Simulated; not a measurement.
Results of a calculation; reference values are marked as such.
Effect of the nuclear size on the rutherfordium ion Rf6+, [Rn] 5f12. Code: a radial shooting solver on a logarithmic mesh with Libxc functionals. Model: Dirac Kohn-Sham, exchange-only LDA, spin-unpolarised, spherical densities, finite nucleus; open shells are shared between the two j in proportion to 2j + 1; Fermi nuclear charge, rms radius 5.95 fm. The rms radius is varied about that value; shifts are against it.

[
 {"rms radius (fm)": "5.346", "total energy shift (eV)": "-229", "density at nucleus (e/bohr^3)": "1.857e+07", "1s1/2 shift (meV)": "-84900", "2s1/2 shift (meV)": "-16400", "5p1/2 shift (meV)": "-36.7", "6s1/2 shift (meV)": "-69.2", "6p1/2 shift (meV)": "-6.11", "5f7/2 shift (meV)": "6.88", "7s1/2 (empty) shift (meV)": "-16.4"},
 {"rms radius (fm)": "5.5484", "total energy shift (eV)": "-153", "density at nucleus (e/bohr^3)": "1.805e+07", "1s1/2 shift (meV)": "-56800", "2s1/2 shift (meV)": "-11000", "5p1/2 shift (meV)": "-24.6", "6s1/2 shift (meV)": "-46.3", "6p1/2 shift (meV)": "-4.09", "5f7/2 shift (meV)": "4.61", "7s1/2 (empty) shift (meV)": "-11.0"},
 {"rms radius (fm)": "5.9532", "total energy shift (eV)": "0", "density at nucleus (e/bohr^3)": "1.711e+07", "1s1/2 shift (meV)": "0.000", "2s1/2 shift (meV)": "0.000", "5p1/2 shift (meV)": "0.000", "6s1/2 shift (meV)": "0.000", "6p1/2 shift (meV)": "0.000", "5f7/2 shift (meV)": "0.000", "7s1/2 (empty) shift (meV)": "0.000"},
 {"rms radius (fm)": "6.2151", "total energy shift (eV)": "101", "density at nucleus (e/bohr^3)": "1.656e+07", "1s1/2 shift (meV)": "37300", "2s1/2 shift (meV)": "7200", "5p1/2 shift (meV)": "16.2", "6s1/2 shift (meV)": "30.4", "6p1/2 shift (meV)": "2.69", "5f7/2 shift (meV)": "-3.02", "7s1/2 (empty) shift (meV)": "7.18"},
 {"rms radius (fm)": "6.6319", "total energy shift (eV)": "263", "density at nucleus (e/bohr^3)": "1.575e+07", "1s1/2 shift (meV)": "97400", "2s1/2 shift (meV)": "18800", "5p1/2 shift (meV)": "42.4", "6s1/2 shift (meV)": "79.3", "6p1/2 shift (meV)": "7.05", "5f7/2 shift (meV)": "-7.90", "7s1/2 (empty) shift (meV)": "18.8"}
]

Slopes of the eigenvalues against <r^2> in GHz/fm^2, as finite differences over the two radii next to the reference (eigenvalue slopes, not the field-shift constants of lines): 1s1/2 2900000, 2s1/2 560000, 5p1/2 1260, 6s1/2 2370, 6p1/2 209, 5f7/2 -235, 7s1/2 (empty) 559.

Time and hardware: 5 timed runs behind this took 0.21 s of wall time each, on one thread (processor not recorded).
